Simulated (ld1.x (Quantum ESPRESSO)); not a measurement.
**Building the TM semilocal potential for Cm (revPBE, scalar-relativistic).**

The input file (ld1.x (Quantum ESPRESSO) 7.5):

```
&input
   title='Cm', zed=96., rel=1, dft='REVPBE', iswitch=3,
   config='[Rn] 5f7 6d1 7s2 7p0',
   nld=4, rlderiv=4.35, eminld=-4.0, emaxld=5.0, deld=0.02
 /
 &inputp
   pseudotype=1, tm=.true., lloc=1,
   nlcc=.false.,
   file_pseudopw='Cm.pp', file_wfcaegen='ae.wfc', file_wfcncgen='nc.wfc'
 /
4
7S  1  0   2.00   0.00  3.20  3.20  0.0
6D  3  2   1.00   0.00  4.00  4.00  0.0
5F  4  3   7.00   0.00  1.20  1.20  0.0
6P  2  1   6.00   0.00  1.65  1.65  0.0
 &test
   configts(1)='5f7 6p6 6d1 7s2 7p0'
 /
```

Command:

```bash
ld1.x < Cm.in > Cm.out
```

Resulting log (shortened: banner, matrices, multipoles, cross overlaps and the repeated all-electron block are left out):

```
Program LD1 v.7.5
     --------------------------- All-electron run ----------------------------

     Cm
     scalar relativistic calculation

     atomic number is 96.00
     dft =REVPBE   lsd =0 sic =0 latt =0  beta=0.20 tr2=1.0E-14
     Exchange-correlation= REVPBE
                           (   1   4   4   4   0   0   0)
     mesh =1295 r(mesh) = 100.54967 a.u. xmin = -7.00 dx = 0.01250
     1 Ry =  13.60569312 eV, c = 137.03599908

     n l     nl                  e(Ry)          e(Ha)          e(eV)
     1 0     1S 1( 2.00)     -9480.4847     -4740.2424   -128988.5659
     2 0     2S 1( 2.00)     -1802.2448      -901.1224    -24520.7896
     2 1     2P 1( 6.00)     -1471.7429      -735.8715    -20024.0825
     3 0     3S 1( 2.00)      -461.4533      -230.7267     -6278.3922
     3 1     3P 1( 6.00)      -370.7271      -185.3635     -5043.9985
     4 0     4S 1( 2.00)      -120.7171       -60.3586     -1642.4401
     4 1     4P 1( 6.00)       -91.1635       -45.5818     -1240.3428
     3 2     3D 1(10.00)      -297.6599      -148.8300     -4049.8696
     5 0     5S 1( 2.00)       -27.5092       -13.7546      -374.2813
     5 1     5P 1( 6.00)       -18.1886        -9.0943      -247.4685
     4 2     4D 1(10.00)       -63.3712       -31.6856      -862.2096
     6 0     6S 1( 2.00)        -4.1181        -2.0591       -56.0299
     5 2     5D 1(10.00)        -8.8956        -4.4478      -121.0302
     4 3     4F 1(14.00)       -34.5642       -17.2821      -470.2693
     6 1     6P 1( 6.00)        -1.9059        -0.9530       -25.9314
     5 3     5F 1( 7.00)        -0.4985        -0.2493        -6.7829
     6 2     6D 1( 1.00)        -0.1438        -0.0719        -1.9565
     7 0     7S 1( 2.00)        -0.3284        -0.1642        -4.4680
     7 1     7P 1( 0.00)        -0.0805        -0.0402        -1.0947

     final scf error:  5.1E-15 reached in  29 iterations

     Etot =  -62452.502879 Ry,  -31226.251440 Ha, -849709.588936 eV

     Ekin =   75035.224978 Ry,   37517.612489 Ha, 1020906.244464 eV
     Encl = -159530.623240 Ry,  -79765.311620 Ha,-2170524.703518 eV
     Eh   =   23064.093066 Ry,   11532.046533 Ha,  313802.972418 eV
     Exc  =   -1021.197684 Ry,    -510.598842 Ha,  -13894.102300 eV

     normalization and overlap integrals

     s(1S/1S) =  1.000000  <r> =   0.0128  <r2> =    0.0002  r(max) =   0.0075
     s(2S/2S) =  1.000000  <r> =   0.0536  <r2> =    0.0034  r(max) =   0.0450
     s(2P/2P) =  1.000000  <r> =   0.0507  <r2> =    0.0031  r(max) =   0.0392
     s(3S/3S) =  1.000000  <r> =   0.1385  <r2> =    0.0220  r(max) =   0.1285
     s(3P/3P) =  1.000000  <r> =   0.1439  <r2> =    0.0240  r(max) =   0.1318
     s(4S/4S) =  1.000000  <r> =   0.2986  <r2> =    0.1006  r(max) =   0.2860
     s(4P/4P) =  1.000000  <r> =   0.3237  <r2> =    0.1189  r(max) =   0.3082
     s(3D/3D) =  1.000000  <r> =   0.1312  <r2> =    0.0201  r(max) =   0.1079
     s(5S/5S) =  1.000000  <r> =   0.6128  <r2> =    0.4196  r(max) =   0.5831
     s(5P/5P) =  1.000000  <r> =   0.6924  <r2> =    0.5378  r(max) =   0.6526
     s(4D/4D) =  1.000000  <r> =   0.3351  <r2> =    0.1291  r(max) =   0.3082
     s(6S/6S) =  1.000000  <r> =   1.3435  <r2> =    2.0164  r(max) =   1.2345
     s(5D/5D) =  1.000000  <r> =   0.8044  <r2> =    0.7343  r(max) =   0.7303
     s(4F/4F) =  1.000000  <r> =   0.3275  <r2> =    0.1250  r(max) =   0.2653
     s(6P/6P) =  1.000000  <r> =   1.6811  <r2> =    3.1864  r(max) =   1.4891
     s(5F/5F) =  1.000000  <r> =   1.2299  <r2> =    1.8726  r(max) =   0.9145
     s(6D/6D) =  1.000000  <r> =   3.2162  <r2> =   12.7389  r(max) =   2.2494
     s(7S/7S) =  1.000000  <r> =   3.8347  <r2> =   16.6977  r(max) =   3.2728
     s(7P/7P) =  1.000000  <r> =   6.1252  <r2> =   43.6319  r(max) =   4.8218

     ------------------------ End of All-electron run ------------------------

     --------------------- Generating NC pseudopotential ---------------------

      Generating local pot.: lloc=1, matching radius rcloc =   1.6500

      Wfc   7S  rcut= 3.192  Using Troullier-Martins method

      Wfc   6D  rcut= 3.997  Using Troullier-Martins method

      Wfc   5F  rcut= 1.204  Using Troullier-Martins method

     ------------------- End of pseudopotential generation -------------------

     Computing logarithmic derivative in   4.33587

       Warning: n=3, l=1 expected 1 nodes, found 0
       Setting wfc to zero for this iteration
       (This warning will only be printed once per wavefunction)

     Computing logarithmic derivative in   4.33587
     Computing the partial wave expansion
     R is outside the sphere for l=    0 j= 0.00
       no projector for channel:   1
     R is outside the sphere for l=    2 j= 0.00
     R is outside the sphere for l=    3 j= 0.00

     ---------------------- Testing the pseudopotential ----------------------

     Cm
     scalar relativistic calculation

     atomic number is 96.00   valence charge is 16.00
     dft =REVPBE   lsd =0 sic =0 latt =0  beta=0.20 tr2=1.0E-14
     mesh =1295 r(mesh) = 100.54967 xmin = -7.00 dx = 0.01250

     n l     nl             e AE (Ry)        e PS (Ry)    De AE-PS (Ry)
     4 3     5F   1( 7.00)       -0.49853       -0.49846       -0.00007
     2 1     6P   1( 6.00)       -1.90592       -1.90594        0.00002
     3 2     6D   1( 1.00)       -0.14380       -0.14380        0.00000
     1 0     7S   1( 2.00)       -0.32839       -0.32839        0.00000
     3 1     7P   1( 0.00)       -0.08046       -0.08046        0.00000

     eps = 9.3E-15  iter = 27

     Etot =  -62452.502879 Ry,  -31226.251440 Ha, -849709.588936 eV
     Etotps =  -142.725596 Ry,     -71.362798 Ha,   -1941.880663 eV

     Ekin =     121.398337 Ry,      60.699168 Ha,    1651.708519 eV
     Encl =    -292.887117 Ry,    -146.443558 Ha,   -3984.932230 eV
     Ehrt =     131.902374 Ry,      65.951187 Ha,    1794.623225 eV
     Ecxc =     -16.454143 Ry,      -8.227071 Ha,    -223.870018 eV
     Epseu=     -86.685048 Ry,     -43.342524 Ha,   -1179.410158 eV

     ---------------------- End of pseudopotential test ----------------------
```

Generation and configuration tests took about 3.3 s on one core of a shared server CPU.

Transferability test of the new file with ld1.x, input:

```
&input
   title='Cm', zed=96., rel=1, dft='REVPBE', iswitch=2,
   config='[Rn] 5f7 6d1 7s2 7p0'
 /
 &test
   file_pseudo='Cm.pp', nconf=8,
   configts(1)='5f7 6p6 6d1 7s2 7p0',
   configts(2)='5f7 6p6 6d1 7s1 7p0',
   configts(3)='5f7 6p6 6d1 7s0 7p0',
   configts(4)='5f7 6p6 6d0 7s0 7p0',
   configts(5)='5f7 6p6 6d1 7s1 7p1',
   configts(6)='5f7 6p6 6d0 7s2 7p1',
   configts(7)='5f6 6p6 6d1 7s2 7p0',
   configts(8)='5f7 6p6 6d1 7s1.5 7p0'
 /
```

```bash
ld1.x < Cm.test.in > Cm.test.out
```

Pseudopotential blocks of its output, shortened (energy terms left out; the distinct warnings before each block abridged to one line each):

```
     Warning: n=3, l=1 expected 1 nodes, found 0
     ---------------------- Testing the pseudopotential ----------------------

     n l     nl             e AE (Ry)        e PS (Ry)    De AE-PS (Ry)
     4 3     5F   1( 7.00)       -0.49853       -0.49846       -0.00007
     2 1     6P   1( 6.00)       -1.90592       -1.90594        0.00002
     3 2     6D   1( 1.00)       -0.14380       -0.14380        0.00000
     1 0     7S   1( 2.00)       -0.32839       -0.32839        0.00000
     3 1     7P   1( 0.00)       -0.08046       -0.08046        0.00000

     eps = 9.5E-15  iter = 38

     Etot =  -62452.502879 Ry,  -31226.251440 Ha, -849709.588936 eV
     Etotps =  -142.725596 Ry,     -71.362798 Ha,   -1941.880663 eV

     ---------------------- End of pseudopotential test ----------------------

          ---------------------- Testing the pseudopotential ----------------------

     n l     nl             e AE (Ry)        e PS (Ry)    De AE-PS (Ry)
     4 3     5F   1( 7.00)       -0.96787       -0.96262       -0.00525  !
     2 1     6P   1( 6.00)       -2.37666       -2.37435       -0.00231
     3 2     6D   1( 1.00)       -0.56895       -0.56844       -0.00052
     1 0     7S   1( 1.00)       -0.71781       -0.71827        0.00046
     3 1     7P   1( 0.00)       -0.39791       -0.39791        0.00000

     eps = 4.8E-15  iter = 40

     Etot =  -62451.984395 Ry,  -31225.992197 Ha, -849702.534595 eV
     Etotps =  -142.206612 Ry,     -71.103306 Ha,   -1934.819524 eV
     dEtot_ae =       0.518485 Ry
     dEtot_ps =       0.518984 Ry,   Delta E=      -0.000500 Ry

     ---------------------- End of pseudopotential test ----------------------

          ---------------------- Testing the pseudopotential ----------------------

     n l     nl             e AE (Ry)        e PS (Ry)    De AE-PS (Ry)
     4 3     5F   1( 7.00)       -1.51374       -1.50109       -0.01265  !
     2 1     6P   1( 6.00)       -2.92149       -2.91659       -0.00490
     3 2     6D   1( 1.00)       -1.05934       -1.05767       -0.00167
     1 0     7S   1( 0.00)       -1.15747       -1.15897        0.00150
     3 1     7P   1( 0.00)       -0.77159       -0.77159        0.00000

     eps = 8.5E-15  iter = 14

     Etot =  -62451.052085 Ry,  -31225.526043 Ha, -849689.849883 eV
     Etotps =  -141.272819 Ry,     -70.636410 Ha,   -1922.114628 eV
     dEtot_ae =       1.450794 Ry
     dEtot_ps =       1.452777 Ry,   Delta E=      -0.001983 Ry

     ---------------------- End of pseudopotential test ----------------------

          ---------------------- Testing the pseudopotential ----------------------

     n l     nl             e AE (Ry)        e PS (Ry)    De AE-PS (Ry)
     4 3     5F   1( 7.00)       -2.25223       -2.23015       -0.02208  !
     2 1     6P   1( 6.00)       -3.64545       -3.63541       -0.01005  !
     3 2     6D   1( 0.00)       -1.69227       -1.68339       -0.00889  !
     1 0     7S   1( 0.00)       -1.70659       -1.70562       -0.00097
     3 1     7P   1( 0.00)       -1.22905       -1.22905        0.00000

     eps = 5.9E-15  iter = 18

     Etot =  -62449.682426 Ry,  -31224.841213 Ha, -849671.214721 eV
     Etotps =  -139.907558 Ry,     -69.953779 Ha,   -1903.539294 eV
     dEtot_ae =       2.820453 Ry
     dEtot_ps =       2.818039 Ry,   Delta E=       0.002414 Ry

     ---------------------- End of pseudopotential test ----------------------

          BEWARE! Errors in PS-KS equations
     Warning: n=4, l=3 expected 0 nodes, found 1
     ---------------------- Testing the pseudopotential ----------------------

     n l     nl             e AE (Ry)        e PS (Ry)    De AE-PS (Ry)
     4 3     5F   1( 7.00)       -0.61414       -1.62363        1.00949  !
     2 1     6P   1( 6.00)       -2.02245       -3.03307        1.01062  !
     3 2     6D   1( 1.00)       -0.23051       -0.37552        0.14501  !
     1 0     7S   1( 1.00)       -0.39792       -0.00000       -0.39792  !
     3 1     7P   1( 1.00)       -0.13064       -0.13064        0.00000

     eps = 8.3E-15  iter =109

     Etot =  -62452.244615 Ry,  -31226.122307 Ha, -849706.075070 eV
     Etotps =  -140.768199 Ry,     -70.384100 Ha,   -1915.248921 eV
     dEtot_ae =       0.258264 Ry
     dEtot_ps =       1.957397 Ry,   Delta E=      -1.699133 Ry

     ---------------------- End of pseudopotential test ----------------------

          BEWARE! Errors in PS-KS equations
     ---------------------- Testing the pseudopotential ----------------------

     n l     nl             e AE (Ry)        e PS (Ry)    De AE-PS (Ry)
     4 3     5F   1( 7.00)       -0.69224       -1.06630        0.37405  !
     2 1     6P   1( 6.00)       -2.09560       -2.47037        0.37478  !
     3 2     6D   1( 0.00)       -0.27322       -0.35518        0.08197  !
     1 0     7S   1( 2.00)       -0.42755       -0.76468        0.33714  !
     3 1     7P   1( 1.00)       -0.14111       -0.14111        0.00000

     eps = 7.5E-15  iter = 45

     Etot =  -62452.405511 Ry,  -31226.202755 Ha, -849708.264175 eV
     Etotps =  -142.489927 Ry,     -71.244963 Ha,   -1938.674218 eV
     dEtot_ae =       0.097368 Ry
     dEtot_ps =       0.235669 Ry,   Delta E=      -0.138301 Ry

     ---------------------- End of pseudopotential test ----------------------

          ---------------------- Testing the pseudopotential ----------------------

     n l     nl             e AE (Ry)        e PS (Ry)    De AE-PS (Ry)
     4 3     5F   1( 6.00)       -1.36830       -1.38975        0.02145  !
     2 1     6P   1( 6.00)       -2.66598       -2.67201        0.00602  !
     3 2     6D   1( 1.00)       -0.72308       -0.71997       -0.00311
     1 0     7S   1( 2.00)       -0.81489       -0.80773       -0.00716  !
     3 1     7P   1( 0.00)       -0.44852       -0.44852        0.00000

     eps = 8.5E-15  iter = 43

     Etot =  -62451.581650 Ry,  -31225.790825 Ha, -849697.054980 eV
     Etotps =  -141.797775 Ry,     -70.898888 Ha,   -1929.257015 eV
     dEtot_ae =       0.921229 Ry
     dEtot_ps =       0.927821 Ry,   Delta E=      -0.006592 Ry

     ---------------------- End of pseudopotential test ----------------------

          ---------------------- Testing the pseudopotential ----------------------

     n l     nl             e AE (Ry)        e PS (Ry)    De AE-PS (Ry)
     4 3     5F   1( 7.00)       -0.72212       -0.71979       -0.00234
     2 1     6P   1( 6.00)       -2.13036       -2.12930       -0.00106
     3 2     6D   1( 1.00)       -0.34713       -0.34693       -0.00020
     1 0     7S   1( 1.50)       -0.51669       -0.51684        0.00016
     3 1     7P   1( 0.00)       -0.23166       -0.23166        0.00000

     eps = 7.6E-15  iter = 56

     Etot =  -62452.292352 Ry,  -31226.146176 Ha, -849706.724567 eV
     Etotps =  -142.514902 Ry,     -71.257451 Ha,   -1939.014023 eV
     dEtot_ae =       0.210527 Ry
     dEtot_ps =       0.210694 Ry,   Delta E=      -0.000167 Ry

     ---------------------- End of pseudopotential test ----------------------
```
